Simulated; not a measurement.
Ideal-gas functions of BFH4OSi2, SMILES `F[Si]1([SiH3])BO1` at 298.15 K and 1 bar, from a frequency run at PBE0-D4/def2-TZVP.

Molar mass 106.01 g/mol, point group C1 (symmetry number 1), electronic degeneracy 1, moments of inertia 104.3, 221.436, 291.084 u Å². Harmonic wavenumbers (cm⁻¹, unscaled): 85, 127, 160, 236, 275, 408, 500, 517, 615, 717, 748, 864, 898, 930, 935, 992, 1306, 2225, 2240, 2243, 2692.

Use S(trans) = R[1.5 ln M + 2.5 ln T − 1.1517]; rotational temperatures θ = 24.2544 K / I; S(rot) = R[ln(√π/σ · √(T³/θAθBθC)) + 1.5]; for each mode x = 1.438777 ν̃/T, S = R[x/(eˣ − 1) − ln(1 − e⁻ˣ)] and H = RT x/(eˣ − 1); 1 cm⁻¹ = 0.0119627 kJ/mol; R = 8.31446 J/(mol·K).

Task: By hand: the entropy, in J/(mol·K).

Result: Translation 167.0. Rotation: θ = 0.2325, 0.1095, 0.0833 K, giving 113.9. Vibration, mode by mode: 15.78, 12.51, 10.67, 7.67, 6.55, 3.91, 2.75, 2.58, 1.78, 1.20, 1.06, 0.67, 0.59, 0.52, 0.51, 0.40, 0.11, 0.00, 0.00, 0.00, 0.00, in all 69.3. Electronic 0.0. Sum 350.2 J/(mol·K).

Task: By hand: H − E and G − E in kJ/mol, counted from the electronic energy.

Result: Zero-point energy ½ × 19713 × 0.0119627 = 117.9; thermal vibration 11.5; translation, rotation and pV give 4 RT = 9.9. H − E = 139.3 kJ/mol, and G − E = 139.3 − 298.15 × 350.2/1000 = 34.9 kJ/mol.

Vibration gives 20 % of the entropy, 28.3 J/(mol·K) of it from the modes under 150 cm⁻¹: soft modes count most, and the harmonic formula is weakest for them. The sum counts one conformer and one mirror image; others add a mixing term.

Wall times of runs on this molecule (9 atoms): PBE0-D4/def2-TZVP relaxation, 47 s; PBE0-D4/def2-TZVP vibrational analysis, 1.7 min. They ran on 4 threads of Intel Xeon Platinum 8259CL. The hosts were shared with other jobs. The program was a development build.
